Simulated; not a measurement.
Values are calculated unless marked as measured or tabulated.
All-electron atom: Ts0.75+ in [Xe] 4f14 5d10 5f14 6s1.25 6p6 6d10 7s2 7p5 (fractional occupations, a model configuration).

Code: a radial shooting solver on a logarithmic mesh with Libxc functionals. Model: Dirac Kohn-Sham, PBE, spin-unpolarised, spherical densities, point nucleus; open shells are shared between the two j in proportion to 2j + 1.

Energy parts (eV):
part                       energy
total                 -1464901.40
kinetic                2314852.28
electron-nucleus      -4267101.97
Hartree                 508493.44
exchange-correlation    -21145.15

Orbitals (lengths in bohr, moments of r in powers of bohr; r(90%) holds 90 % of the orbital's charge):
orbital,occ.,eigenvalue (eV),<r^2>,r(90%),<r>,small-component weight
1s1/2,2,-219150.5,0.0001162,0.0171,0.008827,2.37e-01
2s1/2,2,-45632.58,0.001642,0.0593,0.03630,5.92e-02
2p1/2,2,-44185.28,0.001042,0.0497,0.02787,5.92e-02
2p3/2,4,-30001.91,0.002199,0.0692,0.04239,4.26e-02
3s1/2,2,-12358.82,0.01106,0.146,0.09745,2.07e-02
3p1/2,2,-11736.57,0.009655,0.139,0.09003,2.07e-02
3p3/2,4,-8273.696,0.01570,0.174,0.1159,1.57e-02
3d3/2,4,-7453.088,0.01142,0.154,0.09854,1.56e-02
3d5/2,6,-6906.002,0.01291,0.162,0.1053,1.47e-02
4s1/2,2,-3629.437,0.04990,0.301,0.2096,8.16e-03
4p1/2,2,-3338.225,0.04844,0.299,0.2056,8.03e-03
4p3/2,4,-2336.387,0.07240,0.364,0.2522,6.13e-03
4d3/2,4,-1932.960,0.06814,0.359,0.2431,5.89e-03
4d5/2,6,-1782.107,0.07468,0.375,0.2549,5.53e-03
4f5/2,6,-1254.684,0.06294,0.355,0.2338,5.17e-03
4f7/2,8,-1209.661,0.06577,0.362,0.2392,5.02e-03
5s1/2,2,-1003.648,0.1902,0.580,0.4120,3.17e-03
5p1/2,2,-874.1439,0.1969,0.593,0.4182,3.04e-03
5p3/2,4,-577.7621,0.2886,0.717,0.5071,2.26e-03
5d3/2,4,-403.8286,0.3187,0.762,0.5305,2.02e-03
5d5/2,6,-363.9112,0.3487,0.797,0.5552,1.87e-03
5f5/2,6,-155.4917,0.4408,0.920,0.6183,1.45e-03
5f7/2,8,-146.3038,0.4611,0.941,0.6324,1.40e-03
6s1/2,1.25,-219.3012,0.7401,1.14,0.8155,1.04e-03
6p1/2,2,-170.1665,0.8284,1.21,0.8615,9.29e-04
6p3/2,4,-99.6688,1.283,1.51,1.072,6.20e-04
6d3/2,4,-43.7924,1.863,1.86,1.284,4.31e-04
6d5/2,6,-37.2132,2.107,1.98,1.364,3.83e-04
7s1/2,2,-32.4979,3.685,2.59,1.817,2.25e-04
7p1/2,1.66667,-19.7843,4.977,3.04,2.102,1.64e-04
7p3/2,3.33333,-10.5679,9.233,4.18,2.857,8.40e-05

The highest occupied level is 7p3/2 at -10.568 eV. The density falls to 0.001 e/bohr^3 at r = 4.62 bohr. Summed over all electrons, <r^2> = 88.23 bohr^2, which gives a Langevin (diamagnetic) susceptibility term of -69.9 x 10^-6 cm^3/mol.

Timing: the run behind this took 0.18 s (wall time) on one thread (processor not recorded).
